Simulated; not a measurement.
Fr57+, 30 electrons, occupied as [Ar] 3d10 4s2. Calculated with a radial shooting solver on a logarithmic mesh with Libxc functionals: Dirac Kohn-Sham, LB94 model potential, spin-unpolarised, spherical densities, finite nucleus; Fermi nuclear charge, rms radius 5.6951 fm.

Normalised radial functions P(r) = r R(r) (large component), r in bohr:

```
   r/bohr * 3s1/2 (the largest magnitude, 2.84, reaches the edge; | marks zero)
 0.001499                             |     *
 0.002131                             |      *
 0.003055                             |        *
 0.004343                             |         *
 0.006225                             |         *
 0.008852                             |        *
  0.01269                             |    *
  0.01804                            *|
  0.02586                    *        |
  0.03677              *              |
   0.0527                *            |
  0.07494                             |*
   0.1074                             |                   *
    0.154                             |                          *
   0.2189                             |                *
   0.3138                             |    *
   0.4461                             |*
   0.6395                             *
   0.9093                             *
```

3s1/2: eigenvalue -7751.0 eV, 2 radial nodes at r = 0.0173, 0.0739 bohr, <r> = 0.157 bohr, 90 % of the charge inside 0.231 bohr.

Run time: the calculation behind this took 0.15 s (wall time) on one thread (processor not recorded).
